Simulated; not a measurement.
Values are calculated unless marked as measured or tabulated.
Valence configurations of the californium ion Cf2+ (all share [Rn]). Level of theory: scalar-relativistic Kohn-Sham, PBE, spin-polarised, spherical densities, finite nucleus; open shells are filled with parallel spins first (spin-orbit coupling, left out, can overturn this in heavy ions); Fermi nuclear charge, rms radius 5.84 fm (estimated from 0.836 A^(1/3) + 0.57 fm) (a radial shooting solver on a logarithmic mesh with Libxc functionals). Energies are relative to 5f10; eigenvalues in eV for spin up.

| valence | E (eV) | moment (Bohr magnetons) | e(5f) | e(6d) | e(7p) | e(7s) |
|---|---|---|---|---|---|---|
| 5f10 | 0.000 | 4 | -19.316 | - | - | - |
| 5f9.5 7s0.5 | 1.164 | 5 | -22.307 | - | - | -16.586 |
| 5f9 6d1 | 4.632 | 6 | -23.788 | -15.138 | - | - |
| 5f9 7p1 | 9.137 | 6 | -26.990 | - | -12.511 | - |
| 5f8 7s2 | 11.012 | 6 | -32.084 | - | - | -19.022 |
| 5f8 6d2 | 11.245 | 8 | -28.411 | -16.760 | - | - |
| 5f8 6d1 7p1 | 16.871 | 8 | -31.730 | -19.022 | -13.021 | - |
| 5f7 6d2 7s1 | 19.857 | 10 | -35.061 | -19.520 | - | -19.533 |
| 5f7 6d1 7s2 | 21.761 | 8 | -37.096 | -20.473 | - | -19.997 |
| 5f8 7p2 | 23.199 | 8 | -35.021 | - | -14.462 | - |

NIST lists [Rn] 5f10 as the ground configuration; this level of theory agrees among the configurations tried. The energies are those of spherical high-spin densities, not of single terms.

Run times: 10 timed runs behind this took 0.25 to 0.29 s of wall time each (median 0.27 s), on one thread (processor not recorded).
